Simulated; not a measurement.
Results of a calculation; reference values are marked as such.
Q: Species: Th4+. Configuration: [Xe] 4f14 5d10 6s1 6p6 6d1 (not the ground configuration). Level of theory: Dirac Kohn-Sham, LDA (Slater exchange, Perdew-Wang correlation), spin-unpolarised, spherical densities, point nucleus; open shells are shared between the two j in proportion to 2j + 1 (a radial shooting solver on a logarithmic mesh with Libxc functionals). Some entries of the table are withheld. Estimate them.

| orbital | occ. | eigenvalue (eV) | <r> (bohr) |
|---|---|---|---|
| 1s1/2 | 2 | (1) | 0.01409 |
| 2s1/2 | 2 | -20365.48 | 0.05845 |
| 2p1/2 | 2 | -19626.38 | 0.04747 |
| 2p3/2 | 4 | -16195.03 | 0.05743 |
| 3s1/2 | 2 | (2) | (3) |
| 3p1/2 | 2 | (4) | 0.1431 |
| 3p3/2 | 4 | (5) | 0.1611 |
| 3d3/2 | 4 | -3473.657 | 0.1390 |
| 3d5/2 | 6 | -3312.375 | 0.1444 |
| 4s1/2 | 2 | -1317.417 | 0.3316 |
| 4p1/2 | 2 | -1167.482 | 0.3304 |
| 4p3/2 | 4 | -964.6628 | 0.3666 |
| 4d3/2 | 4 | -724.4650 | 0.3644 |
| 4d5/2 | 6 | -686.9627 | 0.3754 |
| 4f5/2 | 6 | -371.5730 | 0.3676 |
| 4f7/2 | 8 | -362.0088 | 0.3731 |
| 5s1/2 | 2 | -319.8089 | 0.6971 |
| 5p1/2 | 2 | -262.5893 | 0.7275 |
| 5p3/2 | 4 | -215.6922 | 0.8067 |
| 5d3/2 | 4 | (6) | 0.9100 |
| 5d5/2 | 6 | (7) | 0.9380 |
| 6s1/2 | 1 | -81.4037 | 1.503 |
| 6p1/2 | 2 | -64.1693 | (8) |
| 6p3/2 | 4 | -55.2919 | (9) |
| 6d3/2 | 0.4 | -33.8256 | 2.349 |
| 6d5/2 | 0.6 | -32.8286 | 2.412 |

A: 
(1) 1s1/2 eigenvalue (eV): -109773.6
(2) 3s1/2 eigenvalue (eV): -5131.191
(3) 3s1/2 <r> (bohr): 0.1521
(4) 3p1/2 eigenvalue (eV): -4795.601
(5) 3p3/2 eigenvalue (eV): -4009.779
(6) 5d3/2 eigenvalue (eV): -131.9750
(7) 5d5/2 eigenvalue (eV): -125.0447
(8) 6p1/2 <r> (bohr): 1.654
(9) 6p3/2 <r> (bohr): 1.838

The calculation behind this needed 0.25 s of wall time on one thread (processor not recorded).
